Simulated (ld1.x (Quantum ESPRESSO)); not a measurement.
**Transferability test, TM potential for Ti**

```
Element                 : Ti
Generator               : ld1.x (Quantum ESPRESSO) 7.5
Type                    : norm-conserving Troullier–Martins (Kleinman–Bylander form)
Functional              : PW91
Relativity              : scalar-relativistic
Frozen core             : [Ne]
Valence charge          : 12
Reference configuration : 3s2 3p6 3d3 4s1 4p0
Partial waves           : 3s (bound): rc 1.30 bohr; 3p (bound): rc 1.60 bohr; 3d (bound): rc 2.45 bohr
Local potential         : the d channel
Core correction         : a·sin(br)/r model core, default radius (core density twice the valence density)
```

Occupied shells without a wave of their own: 4s. They enter only through the test configuration that unscreens the potential, and ld1.x also counts them in the model core charge.

Energies are relative to the spin-unpolarised reference configuration 3s2 3p6 3d3 4s1 4p0; without spin polarisation the order of configurations can differ from experiment.

ld1.x takes every shell without a wave as core, so the model core holds the 4s electrons as well and exchange and correlation see them twice. This cancels in the reference configuration, but the file is broken for other ones, and its errors say nothing about a proper core correction.

```
valence configuration  charge  ΔE all-electron (eV)  error AE − PS (meV)
  3s2 3p6 3d2 4s2 4p0       0                -1.089                 +177
  3s2 3p6 3d2 4s1 4p0      +1                 6.303                  +37
  3s2 3p6 3d2 4s0 4p0      +2                19.896                 -717
  3s2 3p5 3d2 4s2 4p0      +1                44.522                +1144
  3s2 3p6 3d2 4s0 4p1      +1                10.089                 -693
3s2 3p6 3d2 4s1.5 4p0    +0.5                 1.870                 +157
  3s2 3p6 3d3 4s0 4p0      +1                 6.309                 -257
```

The calculation behind this took 1.8 s of wall time on one thread (processor not recorded).
